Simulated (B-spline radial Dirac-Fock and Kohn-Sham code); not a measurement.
**U: photoemission with 307 eV photons**

System: the free uranium atom, configuration [Rn] 5f3 6d1 7s2.

Calculated with a radial atomic solver, using a relativistic central-field model (Hartree-Slater potential of the initial state, Latter tail, multipole expansion of the photon field, Dirac-Fock thresholds). The asymmetry parameter β is from the dipole term alone. Kinetic energies are from the vacuum level. Open shells are spread statistically over j, without multiplet splitting.

The last column is dσ/dΩ = σ/(4π) · [1 + β P₂(cos θ)] at θ = 0° from the polarisation vector of linearly polarised light.

```
  subshell  electrons  binding (eV)  kinetic (eV)  σ (kb)      β  dσ/dΩ (kb/sr)
O2 (5p1/2)          2         266.7         40.27    96.8   1.19           16.9
O3 (5p3/2)          4         212.8         94.19       ?      ?              ?
O4 (5d3/2)          4         112.1         194.9    85.2  -0.58           2.88
O5 (5d5/2)          6         104.0         203.0     145  -0.64           4.09
O6 (5f5/2)       1.29          6.34         300.7    28.2  -0.21           1.77
O7 (5f7/2)       1.71          5.59         301.4    39.6  -0.13           2.74
   P1 (6s)          2         55.29         251.7    20.0   1.08           3.32
P2 (6p1/2)          2         34.01         273.0    14.4   0.00           1.15
P3 (6p3/2)          4         24.86         282.1    45.4   0.13           4.07
P4 (6d3/2)        0.4          4.67         302.3   0.853  -0.67         0.0222
P5 (6d5/2)        0.6          4.41         302.6    1.35  -0.30         0.0755
   Q1 (7s)          2          5.24         301.8    2.29   1.21          0.402
```

Question: What are σ and β for O3 (5p3/2)?

Answer: σ = 226 kb, the largest of all subshells and 32 % of the total, and β = -0.49, which gives dσ/dΩ = 9.09 kb/sr.

Run: 11 s of CPU time on 1 thread of Intel(R) Xeon(R) Platinum 8488C (shared host), peak memory 0.55 GiB.
